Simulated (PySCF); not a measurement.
Compound: C6H9Br.
Structure used (PBE0-D3(BJ)/def2-SVP), in Å, numbered top down from 1:
```xyz
16
C6H9Br angstrom
Br     0.6736   -2.5067   -0.4884
C      0.5068   -0.5678   -0.6636
C      1.0297    0.2168    0.5647
C     -0.2542    0.9767    0.9161
C     -0.7449    1.4259   -0.4783
C     -0.9442   -0.0966   -0.6797
C     -1.3242   -0.1328    0.8167
H      1.0383   -0.3358   -1.5946
H      1.8643    0.8834    0.2994
H      1.3664   -0.4490    1.3715
H     -0.2082    1.6671    1.7695
H     -0.0386    1.9557   -1.1389
H     -1.7029    1.9641   -0.4423
H     -1.5870   -0.5105   -1.4673
H     -1.1629   -1.0736    1.3656
H     -2.3414    0.2444    0.9933
```

Computed with PySCF at B3LYP/def2-SVPD, non-relativistic, on one gas-phase PBE0-D3(BJ)/def2-SVP geometry that isn't relaxed in the solvent. The solvent is an IEF-PCM continuum (van der Waals radii × 1.2). Specific hydrogen bonds and non-electrostatic terms are outside this model. Spin–orbit coupling is left out although an atom past zinc is present.

Gas phase at B3LYP/def2-SVPD: HOMO -7.42 eV, LUMO -0.25 eV, dipole 2.41 D.

**Question.** What does the continuum do to the energy, the frontier levels and the dipole at B3LYP/def2-SVPD in chloroform and acetone?

**Answer.** 
```
   solvent      ε  E(solvent) − E(gas) (kJ/mol)  polarisation term (kJ/mol)  distortion of the solute (kJ/mol)  HOMO (eV)  LUMO (eV)  dipole (D)
chloroform  4.711                         -8.05                       -9.19                               1.14      -7.51      -0.26        3.05
   acetone  20.49                        -10.72                      -12.81                               2.09      -7.55      -0.28        3.28
```

Polarisation term: ½ Σ q·V over the induced surface charges. Distortion: the rise of the solute's own energy as its density leaves the gas-phase optimum. From chloroform to acetone the lowering changes by a factor 1.33, Onsager's factor (ε − 1)/(2ε + 1) by 1.30 and ε itself by 4.3.

**Question.** Which radius a makes the point-dipole formula ΔE = −[(ε − 1)/(2ε + 1)]·μ²/a³ give the value in acetone, with the gas-phase dipole?

**Answer.** μ = 0.949 au and |ΔE| = 0.00408 Eh give a = 2.48 Å; the farthest nucleus lies 2.94 Å from the centroid of the nuclei, so such a sphere wouldn't even hold the nuclei. The formula assumes a rigid point dipole at the centre of a sphere.

**Question.** Give the dipole vector in the frame of the coordinates (D, pointing from negative to positive charge), gas and acetone.

**Answer.** Gas (-0.50, 2.35, 0.15), solvent (-0.59, 3.22, 0.10). Its length changes by +36 % and its direction by 2°.

**Question.** How does the static polarisability (B3LYP/def2-SVPD, frozen core, with the continuum's full static response) change?

**Answer.** 
```
    medium  isotropic (au)  principal values (au)  ⟨r²⟩ of the electrons (bohr²)
       gas            87.7      78.1, 80.8, 104.3                         1148.6
chloroform           111.7    100.5, 103.6, 131.0                         1148.4
   acetone           122.1    111.1, 114.0, 141.1                         1148.4
```

The isotropic value in acetone is 1.39 times the gas-phase one; no cavity-field correction is applied. ⟨r²⟩ is taken about the centre of nuclear charge.

Timing: 3 timed runs behind this (TDDFT B3LYP/def2-SVPD; inputs of 16 atoms) took 81 to 90 s of wall time each, on one thread of Intel Xeon Platinum 8259CL. The hosts were shared with other jobs, which can slow a run.
